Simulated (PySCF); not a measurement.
Species: C8H12F2O.
SMILES with atom numbers: `[F:1][CH:2]([F:3])[O:4][C@@H:5]1[CH2:6][CH:7]=[CH:8][CH2:9][CH2:10][CH2:11]1` (hydrogens: H12 on C2; H13 on C5; H14, H15 on C6; H16 on C7; H17 on C8; H18, H19 on C9; H20, H21 on C10; H22, H23 on C11)

Theory: PySCF, PBE0-D3(BJ)/def2-SVP geometry optimisation, gas phase.

Question: What internal coordinates does the optimisation give?

Answer: 
```tsv
bond	length (bohr)
F1–C2	2.566
C2–F3	2.521
C2–O4	2.541
O4–C5	2.701
C5–C6	2.880
C6–C7	2.838
C7=C8	2.527
C8–C9	2.841
C9–C10	2.890
C10–C11	2.878
C5–C11	2.878
C2–H12	2.094
C5–H13	2.094
C6–H14	2.077
C6–H15	2.090
C7–H16	2.069
C8–H17	2.070
C9–H18	2.092
C9–H19	2.079
C10–H20	2.082
C10–H21	2.086
C11–H22	2.087
C11–H23	2.079
```

A selection of angles:
```tsv
angle	degrees
F1–C2–F3	107.0
F1–C2–O4	111.7
F3–C2–O4	108.0
C2–O4–C5	117.1
O4–C5–C6	105.8
O4–C5–C11	109.6
C6–C5–C11	114.8
C5–C6–C7	114.9
C6–C7–C8	125.8
C7–C8–C9	125.6
C8–C9–C10	115.0
C9–C10–C11	115.5
C5–C11–C10	115.8
```

Dihedral angles: F1–C2–O4–C5 -81° (synclinal); C2–O4–C5–C6 -148° (anticlinal); O4–C5–C6–C7 166° (antiperiplanar); C5–C6–C7–C8 57° (synclinal); C6–C7–C8–C9 0° (synperiplanar); C7–C8–C9–C10 -55° (synclinal); C8–C9–C10–C11 72° (synclinal); C9–C10–C11–C5 -66° (synclinal); O4–C5–C11–C10 -175° (antiperiplanar).

The C–O distances run from 1.345 Å (C2–O4, drawn single) to 1.429 Å (O4–C5, drawn single), a spread of 0.084 Å. Of the pairs four or more bonds apart, F1···H23 is among the closest relative to their van der Waals radii: 2.38 Å, 89 % of the sum of Bondi's values. The C–F distances run from 1.334 Å (C2–F3, drawn single) to 1.358 Å (F1–C2, drawn single), a spread of 0.024 Å. O4 (ether oxygen) is bent (angle 117.1°). The 7-membered ring C5–C6–C7–C8–C9–C10–C11 has internal angles of 114.8° to 125.8° (sum 827°, against 900° for a flat polygon); it is puckered, 0.26 Å rms from its mean plane, widest ring torsion 73°. The C–C distances run from 1.337 Å (C7=C8, drawn double) to 1.529 Å (C9–C10, drawn single), a spread of 0.192 Å.

Point group: C1 (no symmetry element, even within 0.4 Å). No PBE0-D3(BJ)/def2-SVP frequencies stand behind this structure, so it isn't proved a minimum. The numbers are those of one conformer.

On an Intel Xeon Platinum 8488C with one thread, on a shared host, this took 11 min of wall time and 0.98 GiB of memory at its peak. That covers the optimisation of the geometry.
